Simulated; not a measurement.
Relaxation of AlMe2(OtBu) (C6H15AlO) with RKS r2SCAN-D4/def2-SVP.

```sh
$ dft run in.yaml --threads 4 --pin off --events-out ev --progress --plain --max-ram 4787MiB
```

```yaml
crystal:
  periodic: [false, false, false]
  atoms:
    - {symbol: Al, position_ang: [0.766090, 1.273570, 0.874230]}
    - {symbol: C, position_ang: [2.703490, 1.061560, 1.328210]}
    - {symbol: H, position_ang: [3.067390, 1.831540, 2.010130]}
    - {symbol: H, position_ang: [3.331910, 1.104380, 0.433940]}
    - {symbol: H, position_ang: [2.901990, 0.091420, 1.793090]}
    - {symbol: C, position_ang: [-0.339740, 2.873280, 1.346570]}
    - {symbol: H, position_ang: [-1.246040, 2.590230, 1.889600]}
    - {symbol: H, position_ang: [-0.675620, 3.405060, 0.451760]}
    - {symbol: H, position_ang: [0.198160, 3.593690, 1.964530]}
    - {symbol: O, position_ang: [0.036500, 0.052310, 0.042400]}
    - {symbol: C, position_ang: [-0.586760, -0.978570, -0.663350]}
    - {symbol: C, position_ang: [0.443960, -1.650410, -1.576530]}
    - {symbol: C, position_ang: [-1.142860, -1.996960, 0.337200]}
    - {symbol: C, position_ang: [-1.726840, -0.389470, -1.500340]}
    - {symbol: H, position_ang: [-0.012560, -2.460300, -2.139430]}
    - {symbol: H, position_ang: [0.850270, -0.917950, -2.270410]}
    - {symbol: H, position_ang: [1.260250, -2.045990, -0.976890]}
    - {symbol: H, position_ang: [-0.332380, -2.394290, 0.944070]}
    - {symbol: H, position_ang: [-1.634370, -2.815370, -0.182090]}
    - {symbol: H, position_ang: [-1.858960, -1.510150, 0.995450]}
    - {symbol: H, position_ang: [-1.328160, 0.347850, -2.193560]}
    - {symbol: H, position_ang: [-2.441930, 0.104390, -0.846730]}
    - {symbol: H, position_ang: [-2.233770, -1.169840, -2.061830]}
basis:
  gaussian: {orbitals: def2-SVP}
hamiltonian: {xc: r2scan, dispersion: d4}
scf: {lower_state_search: "off"}
output: {orbitals: {seedname: orbitals}}
relax: {f_tol: 0.02, max_steps: 100}
```

Hardware: 4 threads of Intel Xeon Platinum 8488C on a shared host. Wall time 11 s.

Positions (Å) and forces (eV/Å) at steps 1, 2, 3, 4 of 4:

```xyz
23
step=1 energy=-15098.8218 eV
Al    0.766    1.274    0.874    0.760    1.269    0.834
C     2.703    1.062    1.328   -0.884    0.124   -0.147
H     3.067    1.832    2.010    0.114    0.298    0.250
H     3.332    1.104    0.434    0.159    0.015   -0.331
H     2.902    0.091    1.793    0.014   -0.314    0.128
C    -0.340    2.873    1.347    0.543   -0.710   -0.169
H    -1.246    2.590    1.890   -0.277   -0.143    0.159
H    -0.676    3.405    0.452   -0.092    0.132   -0.328
H     0.198    3.594    1.965    0.219    0.255    0.228
O     0.036    0.052    0.042   -0.475   -0.807   -0.513
C    -0.587   -0.979   -0.663   -0.110   -0.175   -0.151
C     0.444   -1.650   -1.577   -0.335    0.298    0.374
C    -1.143   -1.997    0.337    0.245    0.441   -0.295
C    -1.727   -0.389   -1.500    0.441   -0.156    0.344
H    -0.013   -2.460   -2.139   -0.143   -0.378   -0.288
H     0.850   -0.918   -2.270    0.188    0.281   -0.333
H     1.260   -2.046   -0.977    0.371   -0.208    0.225
H    -0.332   -2.394    0.944    0.330   -0.218    0.266
H    -1.634   -2.815   -0.182   -0.235   -0.394   -0.175
H    -1.859   -1.510    0.995   -0.339    0.169    0.289
H    -1.328    0.348   -2.194    0.133    0.312   -0.331
H    -2.442    0.104   -0.847   -0.353    0.212    0.249
H    -2.234   -1.170   -2.062   -0.273   -0.302   -0.284
23
step=2 energy=-15098.9070 eV
Al    0.771    1.280    0.879    0.410    0.685    0.463
C     2.679    1.085    1.335   -0.353    0.023   -0.064
H     3.045    1.862    2.021    0.026    0.064    0.050
H     3.301    1.128    0.427    0.069   -0.008   -0.071
H     2.873    0.105    1.798    0.043   -0.075    0.025
C    -0.307    2.862    1.352    0.196   -0.291   -0.078
H    -1.218    2.567    1.895   -0.086   -0.003    0.034
H    -0.643    3.388    0.444   -0.049    0.053   -0.067
H     0.235    3.589    1.974    0.045    0.055    0.047
O     0.033    0.046    0.039   -0.249   -0.420   -0.278
C    -0.592   -0.986   -0.670   -0.030   -0.051   -0.034
C     0.447   -1.654   -1.579   -0.149    0.093    0.125
C    -1.144   -1.999    0.340    0.076    0.139   -0.135
C    -1.731   -0.389   -1.504    0.160   -0.085    0.114
H    -0.002   -2.473   -2.155   -0.027   -0.113   -0.092
H     0.859   -0.916   -2.280    0.051    0.074   -0.092
H     1.271   -2.054   -0.976    0.097   -0.058    0.059
H    -0.327   -2.401    0.953    0.086   -0.060    0.069
H    -1.644   -2.831   -0.171   -0.074   -0.124   -0.035
H    -1.867   -1.508    1.005   -0.091    0.043    0.075
H    -1.331    0.356   -2.204    0.033    0.083   -0.092
H    -2.455    0.110   -0.846   -0.096    0.054    0.065
H    -2.251   -1.167   -2.077   -0.089   -0.077   -0.089
23
step=3 energy=-15098.9225 eV
Al    0.779    1.292    0.891    0.044    0.074    0.046
C     2.671    1.094    1.338   -0.020   -0.015   -0.005
H     3.037    1.873    2.026    0.017   -0.001    0.003
H     3.295    1.140    0.428    0.003    0.003    0.009
H     2.877    0.112    1.799    0.005    0.014   -0.003
C    -0.295    2.858    1.354    0.000   -0.021   -0.011
H    -1.211    2.570    1.898    0.007    0.010   -0.001
H    -0.635    3.386    0.445    0.001    0.003    0.010
H     0.249    3.588    1.975   -0.009    0.014    0.004
O     0.033    0.045    0.041   -0.060   -0.107   -0.063
C    -0.593   -0.989   -0.670   -0.012   -0.015   -0.020
C     0.443   -1.656   -1.580    0.005    0.007    0.008
C    -1.147   -2.002    0.337    0.005    0.008    0.001
C    -1.731   -0.392   -1.505    0.004    0.008    0.008
H     0.000   -2.479   -2.164    0.001    0.012    0.011
H     0.860   -0.917   -2.283    0.000   -0.007    0.006
H     1.271   -2.061   -0.977   -0.002    0.002   -0.008
H    -0.329   -2.409    0.953   -0.009    0.002   -0.001
H    -1.652   -2.840   -0.170    0.008    0.014    0.002
H    -1.873   -1.511    1.006    0.006   -0.006   -0.002
H    -1.331    0.357   -2.208   -0.006   -0.004    0.006
H    -2.460    0.108   -0.848    0.003   -0.001   -0.008
H    -2.258   -1.167   -2.085    0.011    0.007    0.010
23
step=4 energy=-15098.9228 eV
Al    0.779    1.293    0.892   -0.001    0.001   -0.003
C     2.672    1.095    1.339   -0.007   -0.003   -0.001
H     3.041    1.872    2.027    0.001    0.000    0.000
H     3.296    1.143    0.429    0.002    0.002   -0.001
H     2.880    0.112    1.797    0.002   -0.001    0.000
C    -0.295    2.859    1.354    0.001   -0.006   -0.003
H    -1.211    2.572    1.899   -0.001    0.001    0.001
H    -0.636    3.386    0.445   -0.001    0.001   -0.001
H     0.246    3.592    1.974   -0.001    0.001    0.000
O     0.032    0.042    0.040    0.009    0.008    0.015
C    -0.594   -0.990   -0.671    0.005    0.010    0.005
C     0.444   -1.657   -1.580   -0.008   -0.001   -0.001
C    -1.148   -2.003    0.337   -0.001   -0.001   -0.007
C    -1.732   -0.392   -1.505    0.003   -0.007   -0.001
H     0.000   -2.479   -2.164    0.001   -0.001   -0.002
H     0.861   -0.917   -2.282   -0.001    0.000    0.002
H     1.271   -2.063   -0.977   -0.003    0.001    0.000
H    -0.330   -2.410    0.952   -0.001    0.001   -0.002
H    -1.653   -2.840   -0.171   -0.001   -0.001    0.000
H    -1.874   -1.513    1.005    0.002    0.000   -0.002
H    -1.332    0.357   -2.207    0.001   -0.001    0.002
H    -2.461    0.108   -0.848    0.003   -0.002    0.000
H    -2.257   -1.166   -2.086   -0.002    0.000   -0.001
```
